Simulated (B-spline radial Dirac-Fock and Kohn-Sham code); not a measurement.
**Elastic scattering of 71.6 eV electrons by the Ra atom**

These are calculated numbers from an atomic code on a B-spline grid; the model is relativistic (Dirac) partial waves in the static field of the Dirac-Fock atom with Furness-McCarthy exchange, without polarisation or absorption potentials. Below a few hundred eV the neglected polarisation potential matters, most of all at small angles.

The run's input, task.json:

```json
{"items": [{
  "Z": 88,
  "q": 0,
  "cfg": [[1, 0, 2], [2, 0, 2], [2, 1, 6], [3, 0, 2], [3, 1, 6], [3, 2, 10], [4, 0, 2], [4, 1, 6], [4, 2, 10], [4, 3, 14], [5, 0, 2], [5, 1, 6], [5, 2, 10], [6, 0, 2], [6, 1, 6], [7, 0, 2]],
  "A": 226,
  "rrms": 5.7211,
  "do": "elastic",
  "energies": [[71.6, 0]],
  "theta": [0, 0.5, 1, 2, 4, 8, 12, 16, 24, 32, 45, 60, 75, 90, 105, 120, 135, 150, 165, 180]
}]}
```

Run with: `python xray2_run.py task.json out`

```
θ (°)  dσ/dΩ (a₀²/sr)  Sherman function
    0             236             0.000
  0.5             236             0.000
    1             234             0.000
    2             228             0.001
    4             205             0.001
    8             135             0.002
   12            70.1             0.002
   16            29.5            -0.001
   24            3.16            -0.103
   32            1.76            -0.130
   45            2.98             0.081
   60           0.995             0.372
   75           0.860             0.034
   90            1.19            -0.228
  105            1.31            -0.182
  120            2.21            -0.002
  135            1.13             0.087
  150           0.330            -0.073
  165            4.85            -0.024
  180            8.66             0.000
```

The total elastic cross section is 45.7 a₀², the first transport cross section 20.2 a₀² and the second, weighted with (3/2) sin²θ, 18.7 a₀². The mean deflection is ⟨1 − cos θ⟩ = 0.441, and 22 % of the collisions scatter beyond 90°.

On this grid of angles the cross section has minima near 32°, 75°, 150°, from interference among the few low partial waves with large phase shifts.

Phase shifts modulo π (rad) for κ = −1 to −5: -0.141, 0.414, 0.588, -0.098, 1.366.
